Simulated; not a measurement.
A set of 12 reactions (redistribution), with CCSD(T)/CBS values in kJ/mol:

```json
{"reaction": "`C[S][Au]` + `[Cl][Sn][Br]` → `[Br][Au]` + `C[S][Sn][Cl]`", "ΔE": "29.9"}
{"reaction": "`[BH2][AlH][SiH3]` + `BC(F)[SiH3]` → `F[CH]([SiH3])[AlH][SiH3]` + `BB`", "ΔE": "2.4"}
{"reaction": "`FC(F)=NP` + `C[SiH2]S[SiH3]` → `C[SiH2]SP` + `FC(F)=N[SiH3]`", "ΔE": "-21.5"}
{"reaction": "`C[S][Sn][SH]` + `BO[SiH2]N` → `C[S][Sn][NH2]` + `BO[SiH2]S`", "ΔE": "72.5"}
{"reaction": "`C[SiH](F)Cl` + `NC[SiH](N)F` → `C[SiH](Cl)CN` + `N[SiH](F)F`", "ΔE": "-9.0"}
{"reaction": "`[NH2][Al]([F])[SH]` + `[AlH2][SiH2]P` → `[NH2][Al]([F])[PH2]` + `[AlH2][SiH2]S`", "ΔE": "29.3"}
{"reaction": "`[F][AlH][SiH2][SiH2][AlH2]` + `N=C(O)[SiH3]` → `[AlH2][SiH2][SiH2][SiH3]` + `N=[C](O)[AlH][F]`", "ΔE": "55.1"}
{"reaction": "`NB(N)Br` + `C[O][In]([NH2])[F]` → `COB(N)N` + `[NH2][In]([F])[Br]`", "ΔE": "-131.9"}
{"reaction": "`[NH2][Al]([F])[SH]` + `[NH2][Ga]([NH2])[F]` → `[F][Al]([F])[SH]` + `[NH2][Ga]([NH2])[NH2]`", "ΔE": "-32.5"}
{"reaction": "`O[SiH2][AlH][F]` + `[NH2][Hf]([F])([F])[F]` → `[NH2][AlH][SiH2]O` + `[F][Hf]([F])([F])[F]`", "ΔE": "-18.1"}
{"reaction": "`[SiH3][SiH2]SCS` + `O/C=C/[SiH3]` → `O/C=C/[SiH2][SiH3]` + `[SiH3]SCS`", "ΔE": "9.9"}
{"reaction": "`O[C@@H](F)[Si@H](O)F` + `CN([SiH3])[SiH2]Cl` → `CN([SiH2]Cl)[SiH](O)F` + `OC(F)[SiH3]`", "ΔE": "-17.9"}
```

Calculated with an electronic-structure code (gas phase, PBE0-D4/def2-TZVP geometries, no zero-point term in ΔE). CCSD(T)/CBS is the MP2 limit (def2-TZVPP, def2-QZVPP) plus CCSD(T) − MP2 in def2-TZVPP, frozen cores. This one scheme is used for every species. Double bonds are as drawn, so ΔE can hold a change between cis and trans. Functionals use def2-TZVPP. B3LYP here is the variant with VWN-RPA as its local correlation; programs differ in this. Elements past krypton have def2 core potentials. For Au, Br, Ga, Hf, In, Sn outer-core shells are correlated without core-valence functions, which leaves a few kJ/mol of doubt a bond. Scalar relativity is left out up to krypton. Each species was taken in one conformer, which may not be the lowest. Close contacts that the SMILES don't draw, and that count in the energies: Al···F 1.96 Å in `[F][AlH][SiH2][SiH2][AlH2]`; H···Al 2.01 Å in `[AlH2][SiH2][SiH2][SiH3]`.

**Question.** Give the mean, mean absolute and largest difference (level minus CCSD(T)/CBS, kJ/mol) for: PBE-D4, PBE0-D4, B3LYP-D4, ωB97M-V, PBE, r2SCAN, PBE0, B3LYP, HF/def2-TZVPP, SCS-MP2/def2-TZVPP, CCSD/def2-TZVPP, HF/def2-QZVPP, MP2/def2-QZVPP, MP2/CBS(def2). (Estimate.)

**Answer.** The program gave:
| level | mean | mean absolute | largest |
| --- | --- | --- | --- |
| PBE-D4 | 0.9 | 4.8 | 11.0 |
| PBE0-D4 | -0.1 | 3.5 | 10.7 |
| B3LYP-D4 | -0.2 | 3.5 | 10.4 |
| ωB97M-V | -1.1 | 3.8 | -13.2 |
| PBE | 1.3 | 5.4 | 12.2 |
| r2SCAN | 0.9 | 3.5 | 12.0 |
| PBE0 | 0.2 | 3.9 | 11.6 |
| B3LYP | 0.3 | 3.6 | 12.2 |
| HF/def2-TZVPP | -2.9 | 9.1 | -32.9 |
| SCS-MP2/def2-TZVPP | 1.1 | 2.1 | 7.1 |
| CCSD/def2-TZVPP | -0.4 | 2.7 | -7.4 |
| HF/def2-QZVPP | -3.1 | 9.0 | -33.0 |
| MP2/def2-QZVPP | 1.3 | 2.2 | 11.8 |
| MP2/CBS(def2) | 1.4 | 2.7 | 13.5 |

The largest T1 diagnostic in the set is 0.025, for `C[S][Au]` (customary mark 0.02).

CCSD(T)/CBS is a level of theory with its own doubt, and the functionals carry their triple-zeta basis error, so these figures describe this set and don't rank the functionals.

Wall-clock times of runs on species here (2 to 14 atoms): PBE-D4/def2-TZVPP single point (47 runs), 0.65 to 6 s each on 2 to 4 threads, plus one NVIDIA H100 GPU for one of the runs; B3LYP-D4/def2-TZVPP single point (47 runs), 0.95 to 9.5 s each on 2 to 4 threads, plus one NVIDIA H100 GPU for one of the runs; wB97M-V/def2-TZVPP single point (47 runs), 2.9 to 21 s each on 2 to 4 threads, plus one NVIDIA H100 GPU for one of the runs; CCSD(T)/def2-QZVPP single point (5 runs), 6 to 29 s each on 2 threads, plus one NVIDIA H100 GPU for 4 of the runs; PBE0-D4/def2-TZVP relaxation (47 runs), 2.6 s to 2.4 min each on 2 to 4 threads, plus one NVIDIA H100 GPU for 3 of the runs; PBE0-D4/def2-TZVP vibrational analysis (41 runs), 13 s to 4 min each on 2 to 4 threads, plus one NVIDIA H100 GPU for one of the runs. They ran on various AMD EPYC, Arm Neoverse and Intel Xeon processors (where recorded). Some hosts and some GPUs were shared, and the program was a development build.
